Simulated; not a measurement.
Program: an electronic-structure code. Geometries: PBE0-D4/def2-TZVP. ΔE: electronic, gas phase. CCSD(T)/CBS is the MP2 limit (def2-TZVPP, def2-QZVPP) plus CCSD(T) − MP2 in def2-TZVPP, frozen cores. Elements past krypton have def2 core potentials. For In outer-core shells are correlated without core-valence functions, which leaves a few kJ/mol of doubt a bond. One conformer a species, not always the lowest.

Consider the redistribution: `C=C(F)[SiH2]Cl` + `C=C[CH2][InH2]` → `C=C(F)[SiH3]` + `C=C[CH2][InH][Cl]`.

```json
{"species": "`C=C(F)[SiH2]Cl`", "CCSD(T)/CBS(def2) energy (Eh)": "-927.17712"}
{"species": "`C=C[CH2][InH2]`", "CCSD(T)/CBS(def2) energy (Eh)": "-308.13010"}
{"species": "`C=C(F)[SiH3]`", "CCSD(T)/CBS(def2) energy (Eh)": "-467.94240"}
{"species": "`C=C[CH2][InH][Cl]`", "CCSD(T)/CBS(def2) energy (Eh)": "-767.37996"}
```

Problem. Work out ΔE.

Solution. ΔE = (-467.94240) + (-767.37996) − (-927.17712) − (-308.13010) = -0.01514 Eh = -39.8 kJ/mol.

Largest T1 diagnostic among the species: 0.013.

The D4 term adds +3.7 kJ/mol with B3LYP and +1.7 kJ/mol with PBE0; it sums over pairs of atoms, weighted by their polarisabilities, and B3LYP, whose exchange is more repulsive, gets the larger term. In def2-TZVPP, CCSD(T) changes the Hartree–Fock value by +22.9 kJ/mol (the triples alone add +3.7 kJ/mol) and MP2 changes it by +27.6 kJ/mol.

B3LYP here is the variant with VWN-RPA as its local correlation; programs differ in this.

Wall times of runs on species here (9 to 11 atoms): PBE0-D4/def2-TZVPP single point (4 runs), 2.3 to 4.5 s each; MP2/def2-QZVPP single point (4 runs), 15 to 30 s each; CCSD(T)/def2-TZVPP single point (4 runs), 56 s to 6.1 min each; PBE0-D4/def2-TZVP vibrational analysis (3 runs), 94 s to 4 min each. They ran on 2 to 4 threads of Arm Neoverse V1 or Arm Neoverse V2. The hosts were shared with other jobs. The program was a development build.
